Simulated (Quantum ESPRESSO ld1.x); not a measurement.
Md25+, configuration [Xe] 4f14 5d8.

Method: Dirac Kohn-Sham, relativistic LDA (MacDonald-Vosko exchange, VWN5 correlation), spin-unpolarised, spherical densities, point nucleus; open shells fill j = l - 1/2 first; computed with ld1.x of Quantum ESPRESSO 7.5.

Energy parts (hartree):
total: -35512.08
kinetic: 46235.41
electron-nucleus: -92517.28
Hartree: 11199.75
exchange-correlation: -429.96

Orbitals (lengths in bohr, moments of r in powers of bohr):
| orbital | occ. | eigenvalue (hartree) | <r> |
|---|---|---|---|
| 1s1/2 | 2 | -5352.8155 | 0.01184 |
| 2s1/2 | 2 | -1056.8111 | 0.04879 |
| 2p1/2 | 2 | -1022.1099 | 0.03899 |
| 2p3/2 | 4 | -799.3518 | 0.05048 |
| 3s1/2 | 2 | -292.0927 | 0.1276 |
| 3p1/2 | 2 | -276.5202 | 0.1193 |
| 3p3/2 | 4 | -223.8032 | 0.1398 |
| 3d3/2 | 4 | -200.4738 | 0.1197 |
| 3d5/2 | 6 | -190.3729 | 0.1256 |
| 4s1/2 | 2 | -95.0414 | 0.2744 |
| 4p1/2 | 2 | -87.8688 | 0.2712 |
| 4p3/2 | 4 | -73.3444 | 0.3097 |
| 4d3/2 | 4 | -62.3412 | 0.3023 |
| 4d5/2 | 6 | -59.7525 | 0.3131 |
| 4f5/2 | 6 | -45.2276 | 0.2936 |
| 4f7/2 | 8 | -44.4922 | 0.2987 |
| 5s1/2 | 2 | -38.6207 | 0.5412 |
| 5p1/2 | 2 | -35.5604 | 0.5529 |
| 5p3/2 | 4 | -31.3319 | 0.6186 |
| 5d3/2 | 4 | -26.7605 | 0.6480 |
| 5d5/2 | 4 | -26.0477 | 0.6658 |
| 6s1/2 | 0 | -20.4770 | 0.9529 |
| 6p1/2 | 0 | -19.1144 | 0.9843 |
| 6p3/2 | 0 | -17.4840 | 1.072 |

The highest occupied level is 5d5/2 at -708.80 eV. Summed over all electrons, <r^2> = 10.59 bohr^2, which gives a Langevin (diamagnetic) susceptibility term of -8.39 x 10^-6 cm^3/mol. For comparison, the ionisation energy in NIST's Atomic Spectra Database is 723 eV (theoretical). In exact Kohn-Sham theory the highest level is minus the ionisation energy, but local and semilocal functionals leave it too shallow, through self-interaction and a potential that decays too fast; potentials with the right tail come closer. The density falls to 0.001 e/bohr^3 at r = 1.57 bohr.

Run on one thread of a shared host, so times are rough (Intel(R) Xeon(R) Processor @ 2.60GHz): 0.86 s of CPU time, 0.88 s wall, 33 iterations on 2153 mesh points.

Beside tabulated values, note that spin-unpolarised runs miss the spin-polarisation part of the exchange energy of open shells.
